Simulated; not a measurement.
A set of 12 reactions (ligand exchange), with CCSD(T)/CBS values in kJ/mol:

```tsv
reaction	ΔE
`B[SiH2][SiH2]Cl` + `[CH3][GeH]([NH2])[F]` → `B[NH][GeH]([CH3])[F]` + `[SiH3][SiH2]Cl`	-162.6
`C[SiH](N)[AlH][Cl]` + CH₃SH → `C[S][AlH][Cl]` + `C[SiH2]N`	-117.7
`[SiH3][GaH][Cl]` + `OB(Cl)Cl` → `[SiH3]OB(Cl)Cl` + `[Cl][GaH2]`	-65.6
`CC(C)=N[SiH3]` + `C[O][Al]([OH])[OH]` → `C[O][Al]([OH])[O][SiH3]` + `CC(C)=N`	-81.3
`O[SiH]([SiH3])P` + `CNC` → `CN(C)P` + `O[SiH2][SiH3]`	44.6
`C[S][Hf]([OH])([F])[Cl]` + NH₃ → `[NH2][Hf]([OH])([F])[Cl]` + CH₃SH	17.9
`Cl[SiH2][SiH]1CC1` + `CCO` → `CCO[SiH2]Cl` + `C1C[SiH2]1`	-98.7
`F[SiH]([AlH2])[GeH3]` + `NC#C[SiH3]` → `[AlH2][NH]C#C[SiH3]` + `F[SiH2][GeH3]`	-113.0
`O[SiH]([SiH3])P` + `N=C(O)O` → `OC(O)=NP` + `O[SiH2][SiH3]`	43.1
`C[SiH2]OB[SiH3]` + H–F → `C[SiH2]F` + `OB[SiH3]`	-45.7
`CC(=O)[SiH2]N` + H₂Se → `N[SiH2][SeH]` + `CC=O`	-87.2
`[SH][Al]([SH])[Cl]` + H₂S → `[SH][Al]([SH])[SH]` + HCl	50.9
```

Computed with an electronic-structure code on PBE0-D4/def2-TZVP structures; ΔE is electronic, products minus reactants. CBS: MP2 limit from def2 TZ/QZ plus the TZ coupled-cluster correction, frozen cores. This one scheme is used for every species. Functionals use def2-TZVPP. B3LYP here is the variant with VWN-RPA as its local correlation; programs differ in this. def2 core potentials past Kr. For Ga, Ge, Hf, Se outer-core shells are correlated without core-valence functions, which leaves a few kJ/mol of doubt a bond. Scalar relativity is left out up to krypton. Each species was taken in one conformer, which may not be the lowest. Close contacts that the SMILES don't draw, and that count in the energies: Cl···B 2.28 Å in `B[SiH2][SiH2]Cl`.

Question: Give the mean, mean absolute and largest difference (level minus CCSD(T)/CBS, kJ/mol) for: r2SCAN-D4, B3LYP-D4, ωB97X-V, r2SCAN, PBE0, B3LYP, MP2/def2-TZVPP, SCS-MP2/def2-TZVPP, CCSD/def2-TZVPP, MP2/def2-QZVPP, SCS-MP2/def2-QZVPP, HF/CBS(def2), MP2/CBS(def2), CCSD/CBS(def2). (Best estimate.)

Answer: the program gave:
```json
{"level": "r2SCAN-D4", "mean": "2.2", "mean absolute": "3.6", "largest": "-7.2"}
{"level": "B3LYP-D4", "mean": "-0.2", "mean absolute": "2.6", "largest": "-5.1"}
{"level": "ωB97X-V", "mean": "-0.5", "mean absolute": "3.2", "largest": "-6.7"}
{"level": "r2SCAN", "mean": "1.7", "mean absolute": "3.7", "largest": "-9.3"}
{"level": "PBE0", "mean": "5.6", "mean absolute": "7.8", "largest": "17.0"}
{"level": "B3LYP", "mean": "-2.7", "mean absolute": "5.1", "largest": "-13.2"}
{"level": "MP2/def2-TZVPP", "mean": "-3.6", "mean absolute": "4.3", "largest": "-11.9"}
{"level": "SCS-MP2/def2-TZVPP", "mean": "-6.2", "mean absolute": "6.5", "largest": "-11.9"}
{"level": "CCSD/def2-TZVPP", "mean": "-2.6", "mean absolute": "3.6", "largest": "-9.0"}
{"level": "MP2/def2-QZVPP", "mean": "-3.6", "mean absolute": "4.6", "largest": "-11.5"}
{"level": "SCS-MP2/def2-QZVPP", "mean": "-6.1", "mean absolute": "6.5", "largest": "-12.0"}
{"level": "HF/CBS(def2)", "mean": "-15.0", "mean absolute": "16.9", "largest": "-44.0"}
{"level": "MP2/CBS(def2)", "mean": "-2.9", "mean absolute": "4.5", "largest": "-10.3"}
{"level": "CCSD/CBS(def2)", "mean": "-1.9", "mean absolute": "2.3", "largest": "-6.0"}
```

The largest T1 diagnostic in the set is 0.015, for `C[S][Hf]([OH])([F])[Cl]` (customary mark 0.02).

CCSD(T)/CBS is a level of theory with its own doubt, and the functionals carry their triple-zeta basis error, so these figures describe this set and don't rank the functionals.

Wall times of runs on species here (2 to 14 atoms): PBE0-D4/def2-TZVPP single point (45 runs), 0.15 to 7 s each on 2 to 4 threads, plus one NVIDIA H100 GPU for 2 of the runs; r2SCAN-D4/def2-TZVPP single point (45 runs), 0.45 to 10 s each on 2 to 4 threads, plus one NVIDIA H100 GPU for 2 of the runs; wB97X-V/def2-TZVPP single point (45 runs), 0.4 to 17 s each on 2 to 4 threads, plus one NVIDIA H100 GPU for 2 of the runs; MP2/def2-QZVPP single point (35 runs), 3.3 to 62 s each on 2 to 4 threads, plus one NVIDIA H100 GPU for 2 of the runs; PBE0-D4/def2-TZVP relaxation (45 runs), 0.6 to 99 s each on 2 to 4 threads, plus one NVIDIA H100 GPU for 2 of the runs; PBE0-D4/def2-TZVP vibrational analysis (39 runs), 1.2 s to 5.1 min each on 2 to 4 threads, plus one NVIDIA H100 GPU for one of the runs. They ran on various AMD EPYC, Arm Neoverse and Intel Xeon processors (where recorded). Some hosts and some GPUs were shared, and the program was a development build.
